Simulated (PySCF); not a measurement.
Predicted microwave data (PySCF 2.14.0, PBE0-D3(BJ)/def2-SVP geometry optimisation, gas phase) for one isomer of C10H14:

```
Rotational constants : A = 3270, B = 728.6, C = 686.8 MHz
Dipole components    : |μa| = 0.06 D, |μb| = 0.01 D, |μc| = 0.06 D
Inertial defect      : -112.26 u·Å²
κ                    : -0.97
```

Question: Which structure is it? (One computed conformer of each.)
A. tert-butylbenzene (`CC(C)(C)c1ccccc1`)
B. `[CH3:1][c:2]1[cH:3][cH:4][c:5]([CH:6]([CH3:7])[CH3:8])[cH:9][cH:10]1` with C4–C5–C6–C7 -63° (p-cymene)
C. `[CH3:1][c:2]1[cH:3][cH:4][cH:5][c:6]([CH:7]([CH3:8])[CH3:9])[cH:10]1` with C5–C6–C7–C8 117° (m-cymene)
D. `[CH3:1][C:2]#[C:3][C:4]1=[C:5]([CH3:6])[CH2:7][CH2:8][CH2:9][CH2:10]1` with C4–C5–C7–C8 -15°, C5–C7–C8–C9 45°, C7–C8–C9–C10 -61°, C8–C9–C10–C4 46°
E. `[CH3:1][CH2:2][c:3]1[cH:4][cH:5][cH:6][c:7]([CH2:8][CH3:9])[cH:10]1` with C1–C2–C3–C4 90°, C6–C7–C8–C9 91°

Answer: B. It is Cc1ccc(C(C)C)cc1, a near-prolate asymmetric top. The candidates at the same level (rigid rotor, commonest isotopes):

```tsv
SMILES	A (MHz)	B (MHz)	C (MHz)	μa (D)	μb (D)	μc (D)	Δ (u·Å²)	point group	rotor
Cc1ccc(C(C)C)cc1	3270	728.6	686.8	0.06	0.01	0.06	-112.26	–	near-prolate asymmetric top
CC#CC1=C(C)CCCC1	2436	772.6	606.1	0.03	0.15	0.00	-27.73	C1	asymmetric top
Cc1cccc(C(C)C)c1	2181	907.4	747.1	0.10	0.34	0.06	-112.25	–	asymmetric top
CC(C)(C)c1ccccc1	2562	952.1	818.9	0.40	0.02	0.00	-110.95	Cs	asymmetric top
CCc1cccc(CC)c1	2277	825.9	666.3	0.00	0.34	0.00	-75.42	C2	asymmetric top
```

`CC#CC1=C(C)CCCC1` has A 26 % too low; `CCc1cccc(CC)c1` has A 30 % too low; `Cc1cccc(C(C)C)c1` has A 33 % too low; `CC(C)(C)c1ccccc1` has B 31 % too high. No structure here is proved a minimum.

Time and hardware: 5 timed runs behind this (PBE0-D3(BJ)/def2-SVP geometry optimisation; inputs of 24 atoms) took 96 s to 2.7 min of wall time each (median 2 min), on one thread of Arm Neoverse V1 or Arm Neoverse V2 (where recorded). Some hosts were shared, so the times are rough.
